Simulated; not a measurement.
Values are calculated unless marked as measured or tabulated.
Dispersion coefficients C6 (hartree bohr^6) between ground-configuration atoms and ions, from the Casimir-Polder integral (3/pi) of alpha_A(iw) alpha_B(iw). Level of theory: scalar-relativistic Kohn-Sham, PBE, spin-polarised, spherical densities, finite nucleus; open shells are filled with parallel spins first (spin-orbit coupling, left out, can overturn this in heavy ions); Fermi nuclear charge, rms radius of each element as measured or else 0.836 A^(1/3) + 0.57 fm (a radial shooting solver on a logarithmic mesh with Libxc functionals). Response by self-consistent Sternheimer equations with the Hartree and adiabatic LDA kernel, the relativistic mass of each level held fixed and spin-orbit coupling left out. For heavy and open-shell atoms this level of theory can miss by tens of per cent.

C6,Fe2+,Ar+,H,Nb,Ti,O3+,Nb+,Lr
Fe2+,11.99,,,,,,,
Ar+,19.24,31.86,,,,,,
H,8.944,15.36,8.668,,,,,
Nb,85.76,146.4,89.25,1013,,,,
Ti,84.30,144.6,91.82,1066,1129,,,
O3+,3.817,6.196,2.908,27.70,27.24,1.220,,
Nb+,42.94,72.12,39.36,411.6,422.2,13.85,182.5,
Lr,125.0,212.9,133.9,1573,1665,40.28,620.7,2471

Static polarisabilities (bohr^3): Fe2+ ([Ar] 3d6) 4.128, Ar+ ([Ne] 3s2 3p5) 7.069, H (1s1) 5.620, Nb ([Kr] 4d4 5s1) 91.11, Ti ([Ar] 3d2 4s2) 99.01, O3+ ([He] 2s2 2p1) 1.313, Nb+ ([Kr] 4d4) 28.28, Lr ([Rn] 5f14 7s2 7p1) 158.4. The combination rule 2 Ca Cb / ((alpha_b/alpha_a) Ca + (alpha_a/alpha_b) Cb) gives 1069 for Ti-Nb, against 1066 from the integral.

Timing: 8 timed runs behind this took 0.16 to 5.6 s of wall time each (median 1.6 s), on one thread (processor not recorded).
